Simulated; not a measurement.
Starting geometry of a relaxation: [H8NSi3]+ (intended: bonds 8 H–Si, 3 N–Si), every atom displaced at random, sigma 0.10 A.

```xyz
12

Si    -1.6185     0.8968    -0.1545
N     -0.1396     0.2408    -0.1054
Si    -0.0176    -1.7803    -0.0029
Si     1.4455     1.0186     0.2584
H     -2.0854     1.3214    -1.4072
H     -2.3574     1.2972     1.2442
H      0.4228    -1.8027    -1.4044
H     -1.5973    -2.1841     0.0159
H      0.6329    -2.2554     0.9173
H      1.7969     0.4668     1.6119
H      1.0893     2.4866    -0.0242
H      2.4284     0.2943    -0.9490
```
Charge +1, spin multiplicity 1.

Level of theory: B3LYP (VWN5)/def2-TZVP, restricted as run.

After 18 energy evaluations the energy has fallen by 70.8 kcal/mol and the intended bonds are there. Against the start: Newly counted as bonds: Si4–H12 (1.72 → 1.47 Å). The end point (C2v): minimum.

Final geometry:
Bond lengths (Å): Si1–N2 1.640, Si1–H5 1.466, Si1–H6 1.466, N2–Si3 1.826, N2–Si4 1.826, Si3–H7 1.472, Si3–H8 1.474, Si3–H9 1.472, Si4–H10 1.472, Si4–H11 1.474, Si4–H12 1.472; angles (°): N2–Si1–H5 119.6, N2–Si1–H6 119.6, H5–Si1–H6 120.8, Si1–N2–Si3 121.7, Si1–N2–Si4 121.7, Si3–N2–Si4 116.6, N2–Si3–H7 106.1, N2–Si3–H8 105.3, N2–Si3–H9 106.1, H7–Si3–H8 112.9, H7–Si3–H9 112.7, H8–Si3–H9 113.0, N2–Si4–H10 106.1, N2–Si4–H11 105.3, N2–Si4–H12 106.1, H10–Si4–H11 112.9, H10–Si4–H12 112.7, H11–Si4–H12 113.0.

Bonds are judged by distance (1.2 times the sum of covalent radii, 1.32 for bridging hydrogen, 1.5 where pieces are held stiffly; atoms across a flat four-ring of two O, N, S or halogen bridges, and doubly bridged s-block atoms, are not joined).

The first relaxation and Hessian took roughly 10 core-minutes.
